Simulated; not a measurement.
The numbers below are computed, except where a source is named.
All-electron atom: Pb2+ in [Xe] 4f14 5d9.5 6s2 6d0.5 (fractional occupations, a model configuration).

Level of theory: scalar-relativistic Kohn-Sham, r2SCAN, spin-polarised, spherical densities, finite nucleus; open shells are filled with parallel spins first (spin-orbit coupling, left out, can overturn this in heavy ions); meta-GGA in the generalised Kohn-Sham scheme; Fermi nuclear charge, rms radius 5.5012 fm (a radial shooting solver on a logarithmic mesh with Libxc functionals).

Energy parts (hartree):
part                       energy
total                 -20877.1827
kinetic                23581.7232
electron-nucleus      -52049.2217
Hartree                 7976.5881
exchange-correlation    -386.2724

Orbitals (lengths in bohr, moments of r in powers of bohr):
1s up: occ. 1; eigenvalue (hartree) -3241.447; <r^4> 3.540e-07; <r> 0.01606
1s down: occ. 1; eigenvalue (hartree) -3241.447; <r^4> 3.540e-07; <r> 0.01606
2s up: occ. 1; eigenvalue (hartree) -581.5606; <r^4> 0.00005106; <r> 0.06760
2s down: occ. 1; eigenvalue (hartree) -581.5575; <r^4> 0.00005106; <r> 0.06760
2p up: occ. 3; eigenvalue (hartree) -499.0037; <r^4> 0.00004241; <r> 0.06144
2p down: occ. 3; eigenvalue (hartree) -499.0013; <r^4> 0.00004241; <r> 0.06144
3s up: occ. 1; eigenvalue (hartree) -140.6526; <r^4> 0.001827; <r> 0.1744
3s down: occ. 1; eigenvalue (hartree) -140.6521; <r^4> 0.001827; <r> 0.1744
3p up: occ. 3; eigenvalue (hartree) -116.8781; <r^4> 0.002042; <r> 0.1764
3p down: occ. 3; eigenvalue (hartree) -116.8773; <r^4> 0.002042; <r> 0.1764
3d up: occ. 5; eigenvalue (hartree) -92.54111; <r^4> 0.001572; <r> 0.1600
3d down: occ. 5; eigenvalue (hartree) -92.53918; <r^4> 0.001572; <r> 0.1600
4s up: occ. 1; eigenvalue (hartree) -32.72368; <r^4> 0.03987; <r> 0.3842
4s down: occ. 1; eigenvalue (hartree) -32.72125; <r^4> 0.03987; <r> 0.3842
4p up: occ. 3; eigenvalue (hartree) -24.89867; <r^4> 0.05349; <r> 0.4096
4p down: occ. 3; eigenvalue (hartree) -24.89663; <r^4> 0.05349; <r> 0.4096
4d up: occ. 5; eigenvalue (hartree) -15.78375; <r^4> 0.07216; <r> 0.4308
4d down: occ. 5; eigenvalue (hartree) -15.78130; <r^4> 0.07213; <r> 0.4308
4f up: occ. 7; eigenvalue (hartree) -5.73950; <r^4> 0.1192; <r> 0.4539
4f down: occ. 7; eigenvalue (hartree) -5.73625; <r^4> 0.1189; <r> 0.4537
5s up: occ. 1; eigenvalue (hartree) -6.19601; <r^4> 0.9684; <r> 0.8559
5s down: occ. 1; eigenvalue (hartree) -6.18099; <r^4> 0.9665; <r> 0.8553
5p up: occ. 3; eigenvalue (hartree) -4.02864; <r^4> 1.712; <r> 0.9762
5p down: occ. 3; eigenvalue (hartree) -4.01083; <r^4> 1.713; <r> 0.9758
5d up: occ. 5; eigenvalue (hartree) -1.57188; <r^4> 5.801; <r> 1.271
5d down: occ. 4.5; eigenvalue (hartree) -1.55353; <r^4> 5.858; <r> 1.272
6s up: occ. 1; eigenvalue (hartree) -1.10936; <r^4> 37.73; <r> 2.121
6s down: occ. 1; eigenvalue (hartree) -1.10328; <r^4> 36.90; <r> 2.117
6d up: occ. 0.5; eigenvalue (hartree) -0.33094; <r^4> 708.8; <r> 4.401

The highest occupied level is 6d up at -9.005 eV. The spin density at the nucleus is -3.319 e/bohr^3 (1s -0.025, 2s -1.017, 3s 0.250, 4s 1.705, 5s -5.338, 6s 1.107). The density falls to 0.001 e/bohr^3 at r = 4.04 bohr. Spin moment in Bohr magnetons: 1. The electron density at the nucleus is 2.955e+06 e/bohr^3 (large components only). Summed over all electrons, <r^2> = 54.48 bohr^2, which gives a Langevin (diamagnetic) susceptibility term of -43.1 x 10^-6 cm^3/mol.

Run time: the calculation behind this took 0.29 s of wall time on one thread (processor not recorded).
